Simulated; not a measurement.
Reaction (atomization): `CB(C)C=S` → B• + 3 C• + 7 H• + S•

Computed with an electronic-structure code on PBE0-D4/def2-TZVP structures; ΔE is electronic, products minus reactants. CCSD(T)/CBS is the MP2 limit (def2-TZVPP, def2-QZVPP) plus CCSD(T) − MP2 in def2-TZVPP, frozen cores. This one scheme is used for every species, atoms too. Functionals use def2-TZVPP. B3LYP here is the variant with VWN-RPA as its local correlation; programs differ in this. No spin–orbit coupling; open shells (•) take unrestricted orbitals. Spin–orbit coupling would lower the free atoms: a little for B, C, S. Each species was taken in one conformer, which may not be the lowest.

Question: What is ΔE at CCSD(T)/CBS? (Estimate.)

Answer: the program gave: +1110.8 kcal/mol.

Question: What do these levels give: r2SCAN-D4, B3LYP-D4, PBE0, MP2/def2-TZVPP, SCS-MP2/def2-TZVPP, HF/CBS(def2)? (Best estimate.)

Answer: Computed: r2SCAN-D4 1122.2, B3LYP-D4 1117.2, PBE0 1119.3, MP2/def2-TZVPP 1101.7, SCS-MP2/def2-TZVPP 1095.4, HF/CBS(def2) 838.7 kcal/mol.

Largest T1 diagnostic among the species: 0.016.

The D4 term adds +9.3 kcal/mol with B3LYP and +5.0 kcal/mol with PBE0; it sums over pairs of atoms, weighted by their polarisabilities, and B3LYP, whose exchange is more repulsive, gets the larger term. From PBE to PBE0 (25 % exact exchange), in def2-TZVPP and without D4, ΔE moves by −15.7 kcal/mol: exact exchange takes away binding that semilocal exchange gives to molecules.

For atomizations the MP2-based limit and the directly extrapolated one differ by several kJ/mol either way, and by 10 to 25 for some Ge, Se and Sn compounds, so smaller differences from it don't rank the levels.

Wall times of runs on species here (12 atoms): PBE0-D4/def2-TZVPP single point, 3.1 s; r2SCAN-D4/def2-TZVPP single point, 4.9 s; B3LYP-D4/def2-TZVPP single point, 4.9 s; MP2/def2-QZVPP single point, 29 s; CCSD(T)/def2-TZVPP single point, 2.8 min; PBE0-D4/def2-TZVP relaxation, 3.9 min. They ran on 4 threads of Arm Neoverse V1. The hosts were shared, so the times are rough. The program was a development build.
